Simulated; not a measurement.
Species: the iodine ion I2+. Configuration: [Kr] 4d10 5s2 5p3 (the NIST ground configuration). All-electron calculation, non-relativistic Kohn-Sham, r2SCAN, spin-polarised, spherical densities, point nucleus; open shells are filled with parallel spins first (spin-orbit coupling, left out, can overturn this in heavy ions); meta-GGA in the generalised Kohn-Sham scheme; relativity is left out, which matters for an element this heavy. Program: a radial shooting solver on a logarithmic mesh with Libxc functionals.

Unscreened Slater integrals over Kohn-Sham orbitals (cm^-1). They are taken over the spin-up orbitals.

F0(5p,5p): 89299
F2(5p,5p): 48762
F0(5p,5s): 94379
G1(5p,5s): 64600
F0(5p,4d): 111270
F2(5p,4d): 30638
G1(5p,4d): 9260.5
G3(5p,4d): 8714.2
F0(5p,4p): 112760
F2(5p,4p): 26885
G0(5p,4p): 5187.6
G2(5p,4p): 6684.6
F0(5s,5s): 100760
F0(5s,4d): 123570
G2(5s,4d): 13298
F0(5s,4p): 125550
G1(5s,4p): 8394.6
F0(4d,4d): 216660
F2(4d,4d): 109940
F4(4d,4d): 73027
F0(4d,4p): 229580
F2(4d,4p): 117470
G1(4d,4p): 149570
G3(4d,4p): 92965
F0(4p,4p): 245090
F2(4p,4p): 129130

Derived for the open shells (J is the average intra-shell exchange parameter used in DFT+U). 5p: J = F2/5 = 9752 cm^-1.

Run time: the run behind this took 0.31 s of wall time on one thread (processor not recorded).
